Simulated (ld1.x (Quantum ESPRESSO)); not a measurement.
## Plane-wave convergence, TM potential for cobalt

| Item | Value |
| --- | --- |
| Element | Co |
| Generator | ld1.x (Quantum ESPRESSO) 7.5 |
| Type | norm-conserving Troullier–Martins (Kleinman–Bylander form) |
| Functional | PBE |
| Relativity | scalar-relativistic |
| Frozen core | [Ne] |
| Valence charge | 17 |
| Reference configuration | 3s2 3p6 3d7 4s1.5 4p0 (charge +0.5) |
| Partial waves | 3s (bound): rc 0.75 bohr; 3d (bound): rc 0.90 bohr; 3p (bound): rc 1.25 bohr |
| Local potential | the p channel |
| Core correction | none |

Occupied shells without a wave of their own: 4s. They enter only through the test configuration that unscreens the potential.

The pseudo-atom Hamiltonian at the reference potential is diagonalised in spherical Bessel functions j_l(qr) that vanish at 20 bohr, with q² up to the cutoff. All-electron valence levels (Ry): 3s -7.8360, 4s -0.6607, 3d -0.9107, 3p -5.1342, 4p -0.3091.

Q: How do the lowest levels (Ry) of each channel move with the cutoff, and are there ghosts?

A:

| cutoff (Ry) | s #1 | s #2 | s #3 | d #1 | d #2 | p #1 | p #2 | p #3 | f #1 | f #2 | Σ f·Δε (mRy) |
| --- | --- | --- | --- | --- | --- | --- | --- | --- | --- | --- | --- |
| 8 | -6.3524 | -0.5245 | -0.0914 | -0.0567 | 0.0261 | -1.8285 | -0.1636 | -0.0152 | 0.0345 | 0.1436 | 28993.4 |
| 18 | -6.8327 | -0.5977 | -0.1031 | -0.0658 | 0.0182 | -3.6384 | -0.2408 | -0.0347 | 0.0345 | 0.1435 | 17000.4 |
| 35 | -7.0785 | -0.6088 | -0.1047 | -0.0872 | 0.0050 | -4.8792 | -0.2954 | -0.0453 | 0.0345 | 0.1435 | 8897.4 |
| 55 | -7.5556 | -0.6428 | -0.1096 | -0.1552 | -0.0141 | -5.1100 | -0.3087 | -0.0477 | 0.0345 | 0.1435 | 6030.9 |
| 90 | -7.7942 | -0.6641 | -0.1127 | -0.4210 | -0.0321 | -5.1335 | -0.3108 | -0.0480 | 0.0345 | 0.1435 | 3520.2 |
| 140 | -7.8065 | -0.6654 | -0.1129 | -0.7983 | -0.0391 | -5.1340 | -0.3108 | -0.0480 | 0.0345 | 0.1435 | 850.0 |
| 230 | -7.8335 | -0.6680 | -0.1132 | -0.9098 | -0.0403 | -5.1341 | -0.3108 | -0.0480 | 0.0345 | 0.1435 | 10.9 |
| 400 | -7.8359 | -0.6682 | -0.1133 | -0.9106 | -0.0403 | -5.1341 | -0.3108 | -0.0480 | 0.0345 | 0.1435 | 0.0 |

Result: no extra level below or beside the all-electron valence levels (s, d, p, f tested); 10 mRy is reached at 260 Ry and 1 mRy at over 300 Ry.

Time and hardware: the run behind this took 1.5 s on one thread (processor not recorded).
